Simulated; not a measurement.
Basis sets compared for [closo-1-CB4 (H on C)]- (CH5B4⁻). Charge -1, multiplicity 1. Geometry PBE-D4/def2-SVPD. The program on 4 threads of Arm Neoverse V1 on a shared host; times are rough, and most runs start from earlier orbitals.

```xyz
10

B    -0.6214    0.8317    0.1824
B     0.1129   -0.3681   -0.9814
C    -0.9279   -0.7016    0.1379
B     1.0235    0.7737   -0.1521
B     0.4716   -0.4916    0.8045
H    -1.3936    1.7478    0.4009
H     0.1867   -0.8347   -2.1040
H    -1.7944   -1.3567    0.2666
H     1.9838    1.4999   -0.2947
H     0.9589   -1.1005    1.7400
```

B3LYP takes the VWN-RPA correlation.

```csv
level,functions,energy (Eh),HOMO (eV),LUMO (eV),wall time
HF/STO-3G,30,-137.6748,-0.86,15.00,0.1 s
HF/6-31G,55,-139.4022,-3.45,9.63,0.2 s
PBE-D4/def2-SVPD,140,-140.2408,-0.50,4.02,1.1 s
B3LYP-D4/6-31G,55,-140.5067,-0.76,6.01,0.55 s
PBE0-D4/def2-SVPD,140,-140.2727,-1.52,4.50,1.2 s
```

(1) Estimate the rows for HF/def2-TZVPD (with forces), PBE-D4/def2-TZVPD, B3LYP-D4/def2-TZVPD, PBE0-D4/def2-TZVPD.

## Answers

(1) 
| level | functions | energy (Eh) | HOMO (eV) | LUMO (eV) | wall time |
| --- | --- | --- | --- | --- | --- |
| HF/def2-TZVPD (with forces) | 230 | -139.5267 | -3.68 | 4.45 | 2.5 s |
| PBE-D4/def2-TZVPD | 230 | -140.3777 | -0.51 | 3.29 | 2.2 s |
| B3LYP-D4/def2-TZVPD | 230 | -140.6140 | -1.28 | 3.46 | 2.7 s |
| PBE0-D4/def2-TZVPD | 230 | -140.4082 | -1.50 | 3.64 | 2.7 s |
